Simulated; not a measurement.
`C[S][Zn][Cl]` and `C[O][Zn][Cl]` differ in one element.

PBE0-D4/def2-TZVP geometries, multiplicity 1. Each molecule was computed in one conformer, which needn't be the lowest.

Scalar relativity is left out up to krypton.

```json
{"property": "LUMO energy (ωB97M-V/def2-TZVPP) / eV", "`C[S][Zn][Cl]`": "0.52"}
{"property": "LUMO energy (B3LYP/def2-TZVPP) / eV", "`C[S][Zn][Cl]`": "-1.45"}
{"property": "HOMO energy (PBE0/def2-TZVPP) / eV", "`C[S][Zn][Cl]`": "-7.08"}
{"property": "LUMO energy (PBE0/def2-TZVPP) / eV", "`C[S][Zn][Cl]`": "-1.15"}
{"property": "HOMO–LUMO gap (B3LYP/def2-TZVPP) / eV", "`C[S][Zn][Cl]`": "5.40"}
{"property": "zero-point energy (PBE0-D4/def2-TZVP) / kJ/mol", "`C[S][Zn][Cl]`": "105.6"}
```

What does the change do to each property? (An estimate is asked.)

The calculation gave: 
| property | `C[O][Zn][Cl]` | shift |
| --- | --- | --- |
| LUMO energy (ωB97M-V/def2-TZVPP) / eV | 0.41 | -0.11 |
| LUMO energy (B3LYP/def2-TZVPP) / eV | -1.62 | -0.17 |
| HOMO energy (PBE0/def2-TZVPP) / eV | -7.73 | -0.65 |
| LUMO energy (PBE0/def2-TZVPP) / eV | -1.29 | -0.14 |
| HOMO–LUMO gap (B3LYP/def2-TZVPP) / eV | 5.89 | 0.49 |
| zero-point energy (PBE0-D4/def2-TZVP) / kJ/mol | 111.5 | 5.9 |

With PBE0 the HOMO falls by 0.65 eV and the LUMO falls by 0.14 eV, so the gap widens by about 0.51 eV. PBE moves the HOMO by -0.32 eV and ωB97M-V by -0.87 eV.

B3LYP here is the variant with VWN-RPA as its local correlation; programs differ in this.

Positive LUMOs are unbound, so they and the gaps depend on the basis.

Wall times of runs on species here (7 atoms): PBE0-D4/def2-TZVPP single point (2 runs), 2 to 3.1 s each; B97M-V/def2-TZVPP single point (2 runs), 4.2 to 4.8 s each; wB97M-V/def2-TZVPP single point (2 runs), 6 s each; PBE0-D4/def2-TZVP relaxation (2 runs), 20 to 25 s each; PBE0-D4/def2-TZVP vibrational analysis (2 runs), 54 to 68 s each. They ran on 4 threads of AMD EPYC 7R43 or Intel Xeon 6975P-C. The hosts were shared, and the program was a development build.
